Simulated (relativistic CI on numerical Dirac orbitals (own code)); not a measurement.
Radial parameters of Po VIII

These numbers are calculated, not measured: Dirac-Coulomb-Breit CI, KLI orbitals optimised for each configuration, model QED (radiative potential, 1s self-energy scaled to tabulated hydrogen-like ionisation energies), unscaled Slater integrals (own radial code, finite nucleus).

Slater integrals F^k, G^k are unscaled and averaged over j, outside the closed core [Kr] 4d10 4f14; ζ comes from projecting the Hamiltonian with its Breit term on Σ l·s of the shell.

- 5s²5p⁶5d⁹: ζ(5d) = 11542 cm⁻¹; <r>(5d) = 1.111, <r^2>(5d) = 1.398 (bohr units).
- 5s²5p⁶5d⁸6s: F^2(5d,5d) = 95599, F^4(5d,5d) = 64819, ζ(5d) = 11892, G^2(5d,6s) = 26496 cm⁻¹; <r>(5d) = 1.101, <r^2>(5d) = 1.375, <r>(6s) = 1.717, <r^2>(6s) = 3.272 (bohr units).
- 5s²5p⁶5d⁸5f: F^2(5d,5d) = 95634, F^4(5d,5d) = 64848, ζ(5d) = 11899, F^2(5d,5f) = 61918, F^4(5d,5f) = 38693, G^1(5d,5f) = 69148, G^3(5d,5f) = 42568, G^5(5d,5f) = 30262, ζ(5f) = 284.51 cm⁻¹; <r>(5d) = 1.101, <r^2>(5d) = 1.374, <r>(5f) = 1.721, <r^2>(5f) = 3.409 (bohr units).

Question: Give the Racah parameters of the d shell in 5s²5p⁶5d⁸6s.

Answer: B = F²/49 − 5F⁴/441 = 1216 cm⁻¹ and C = 35F⁴/441 = 5144 cm⁻¹.

In this model ζ of a weakly bound d, f or g electron outside closed shells comes out too small, for d by up to a factor of two or three and at times with the wrong sign; that of an outer p electron is too small as well.

Averages of the first 10 configurations, taken without configuration mixing, which lowers the lowest level and can move excited configurations by several eV; other configurations of the list can lie among them:

```csv
Configuration,Parity,States,Average energy above the lowest level (eV)
5s²5p⁶5d⁹,even,10,2.1
5s²5p⁶5d⁸6s,even,90,32.2
5s²5p⁶5d⁸5f,odd,630,67.0
5s²5p⁶5d⁸6p,odd,270,49.9
5s²5p⁵5d¹⁰,odd,6,87.4
5s²5p⁶5d⁷6s6p,odd,1440,81.7
5s²5p⁶5d⁸5g,even,810,95.0
5s²5p⁶5d⁸6d,even,450,71.3
5s²5p⁶5d⁷5f6s,odd,3360,99.4
5s²5p⁶5d⁸7s,even,90,76.9
```

Cost: the calculation behind this took 1.9 s on one thread of Intel Xeon 6975P-C (Granite Rapids). The host was shared, so the time is rough.
